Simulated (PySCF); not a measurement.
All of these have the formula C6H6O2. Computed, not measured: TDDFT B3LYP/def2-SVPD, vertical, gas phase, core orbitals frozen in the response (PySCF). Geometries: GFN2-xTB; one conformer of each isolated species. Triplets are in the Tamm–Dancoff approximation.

A. `CC(=O)C1=COC=C1`
B. `C=C(C#CC)OC=O`
C. `CC(=O)c1ccco1`
D. `C(=C(CC#C)OC)=O`

Lowest singlet levels (six at most, fewer where fewer were computed) with oscillator strengths:

1. 242 nm (f 0.085); 234 nm (f 0.024); 224 nm (f 0.012); 212 nm (f 0.107); 205 nm (f 0.055); 199 nm (f 0.002); T1 3.43 eV
2. 312 nm (f 0.000); 255 nm (f 0.056); 206 nm (f 0.063); 205 nm (f 0.000); 194 nm (f 0.003); 192 nm (f 0.385); T1 3.49 eV
3. 322 nm (f 0.000); 251 nm (f 0.348); 211 nm (f 0.019); 192 nm (f 0.003); 187 nm (f 0.000); 182 nm (f 0.006); T1 3.19 eV
4. 527 nm (f 0.000); 250 nm (f 0.001); 244 nm (f 0.017); 238 nm (f 0.018); 214 nm (f 0.010); 209 nm (f 0.024); T1 1.92 eV

**Question.** Which spectrum belongs to which structure?

**Answer.** 1 = B, 2 = A, 3 = C, 4 = D.
- A: S1 at 3.97 eV, HOMO-1→LUMO (97%); Löwdin shares by element: HOMO carbon 80% or more (atoms not listed hold the other 20%); LUMO carbon 55% or more, oxygen 22% or more (atoms not listed hold the other 24%); HOMO -6.94 and LUMO -1.59 eV; point group Cs, 2 of its 6 listed states under f = 0.0005.
- B: S1 at 5.11 eV, HOMO→LUMO (70%), HOMO-1→LUMO (13%); Löwdin shares by element: HOMO carbon 82% or more (atoms not listed hold the other 18%); LUMO carbon 53% or more, oxygen 10% or more (atoms not listed hold the other 36%); HOMO -6.81 and LUMO -1.30 eV.
- C: S1 at 3.85 eV, HOMO-1→LUMO (98%); Löwdin shares by element: HOMO carbon 74% or more (atoms not listed hold the other 26%); LUMO carbon 46% or more, oxygen 20% or more (atoms not listed hold the other 34%); HOMO -6.96 and LUMO -1.86 eV; point group Cs, 2 of its 6 listed states under f = 0.0005.
- D: S1 at 2.35 eV, HOMO→LUMO (99%); Löwdin shares by element: HOMO carbon 46% or more, oxygen 43%; LUMO carbon 48% or more, oxygen 38%; HOMO -5.98 and LUMO -1.99 eV.
A and C have S1 within 0.13 eV of each other; their strongest listed levels stand at 6.46 eV (f 0.385) and 4.94 eV (f 0.348).

Time and hardware: 4 timed runs behind this (TDDFT B3LYP/def2-SVPD; inputs of 14 atoms) took 24 to 44 s of wall time each, on one thread (processor not recorded).
